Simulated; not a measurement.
Reactions of C8H13NSi, SMILES `CCN([SiH3])c1ccccc1`.

Gas-phase electronic energies from the program, PBE0-D4/def2-TZVP geometries. CCSD(T)/CBS adds triple-zeta CCSD(T) − MP2 to the extrapolated MP2 energy (def2 sets, frozen cores). This one scheme is used for every species, atoms too. For atomizations the MP2-based limit and the directly extrapolated one differ by several kJ/mol either way, and by 10 to 25 for some Ge, Se and Sn compounds, so smaller differences from it don't rank the levels. DFT in def2-TZVPP. B3LYP here is the variant with VWN-RPA as its local correlation; programs differ in this. Open shells (•) are unrestricted, without spin–orbit coupling. Spin–orbit coupling would lower the free atoms: a little for C, Si. Bonds to As, Ge are less sure, by a few kJ/mol each and by 10 to 20 or more in all where they break to atoms, as the def2 sets lack core-valence functions. Scalar relativity is left out up to krypton. Each species was taken in one conformer, which may not be the lowest.

```tsv
reaction	B3LYP-D4 (kJ/mol)	B2PLYP (kJ/mol)	CCSD/CBS(def2) (kJ/mol)	CCSD(T)/CBS(def2) (kJ/mol)
`CCN([SiH3])c1ccccc1` + acetic acid → `CC(=O)Oc1ccccc1` + `CCN[SiH3]`	38	32	36	40
`CCN([SiH3])c1ccccc1` → 8 C• + 13 H• + N• + Si•	9844	9728	9630	9792
`CCN([SiH3])c1ccccc1` → `CCNc1ccccc1` + `[SiH2]`	271	265	270	277
`CCN([SiH3])c1ccccc1` + `O[AsH2]` → `O[AsH][SiH3]` + `CCNc1ccccc1`	15	12	16	18
`CCN([SiH3])c1ccccc1` + `[CH2]1[S][GeH2]1` → `[SiH3][GeH]1[CH2][S]1` + `CCNc1ccccc1`	8	6	10	11
`CCN([SiH3])c1ccccc1` + `OC(O)[SiH3]` → `OC(O)[SiH2][SiH3]` + `CCNc1ccccc1`	36	35	37	39
`CCN([SiH3])c1ccccc1` + `C[S][AlH][F]` → `C[S][Al]([F])[SiH3]` + `CCNc1ccccc1`	29	27	30	32
`CCN([SiH3])c1ccccc1` + `C[NH][GeH3]` → `C[N]([GeH3])c1ccccc1` + `CCN[SiH3]`	-8	-11	-10	-9
`CCN([SiH3])c1ccccc1` + `CC=N` → `C/C=N\[SiH3]` + `CCNc1ccccc1`	6	2	9	12
`CCN([SiH3])c1ccccc1` + `O[CH2][AlH][Cl]` → `[SiH3]O[CH2][AlH][Cl]` + `CCNc1ccccc1`	-55	-61	-58	-55
```

Largest T1 diagnostic: 0.015, for `CC(=O)O`.

Wall times of runs on species here (3 to 23 atoms): PBE0-D4/def2-TZVPP single point (20 runs), 0.25 to 10 s each on 2 to 4 threads, plus one NVIDIA H100 GPU for 4 of the runs; PBE0-D4/def2-TZVP vibrational analysis (12 runs), 0.9 s to 5 min each on 2 to 4 threads. They ran on various AMD EPYC, Arm Neoverse and Intel Xeon processors (where recorded). Some hosts and some GPUs were shared, so the times are rough. The program was a development build.
